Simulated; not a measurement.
## One elementary step

Start structure (SnH$_{6}$F$_{2}$, singlet), relaxed at PBE0-D4/def2-TZVP:

Sn1  (-0.358, -0.164, -1.366)
H2  (0.512, -1.129, -0.223)
H3  (-0.364, -1.105, -2.788)
H4  (-1.935, 0.058, -0.788)
H5  (0.494, 1.280, -1.606)
H6  (0.153, 0.944, 1.912)
F7  (-0.305, 1.585, 1.411)
H8  (0.850, -0.900, 1.287)
F9  (0.953, -0.569, 2.161)
(Å)

The step: SnH₄ + HF + HF → SnH₃F ([F][SnH3]) + HF + H₂; bonds formed: Sn1–F7, H2–H8, H6–F9; bonds broken: Sn1–H2, H6–F7, H8–F9. Basis: def2-TZVPP and def2-QZVPP; cores frozen in the correlated methods. Filled d shells of the heavier atoms are correlated. Core potentials replace the inner electrons of the atoms past krypton. The def2 sets are not built for correlating such inner shells, so the correlated values are less sure here. Extrapolation: Hartree–Fock as exp(−7.88 √X), correlation as X^−2.97. Energies below are by CCSD(T) at an estimated basis limit (MP2 extrapolated from triple and quadruple zeta, plus CCSD(T) − MP2 in triple zeta).

(1) What are the electronic barrier and the energy of the step, from the start structure to the end structure? (Judge from chemistry; the value comes from the calculation.)

T1 diagnostic: at most 0.014. The end structure is not quite a true minimum (one mode of 27i cm⁻¹).

Results:

(1) Computed: Barrier 1.204 eV; step energy -0.402 eV (downhill); reverse barrier, their difference, 1.606 eV. Barrier and step energy count from the start structure, the reverse barrier from the end structure.

The saddle point: One imaginary mode of 907i cm⁻¹.
```
  pair  start (Å)  saddle (Å)  end (Å)
Sn1–F7       3.28        2.23     1.96
 H2–H8       1.56        0.89     0.75
 H6–F9       1.73        1.11     0.94
Sn1–H2       1.73        1.97     4.57
 H6–F7       0.93        1.16     1.62
 H8–F9       0.94        1.31     2.49
```

Zero-point energy (harmonic, PBE0-D4): ZPE is 1.371 eV at the start and 1.282 eV at the saddle, so the barrier goes from 1.204 to 1.113 eV.

Labels in which every atom is bracketed show which atoms are joined, not bond orders.

For scale, one of the runs: CCSD(T)/def2-TZVPP, 196 basis functions (an equivalent command: `dft run in.yaml --threads 4`). Time: 76 s of wall clock on 4 CPU threads; the host was shared. Peak host memory: 2.7 GiB.
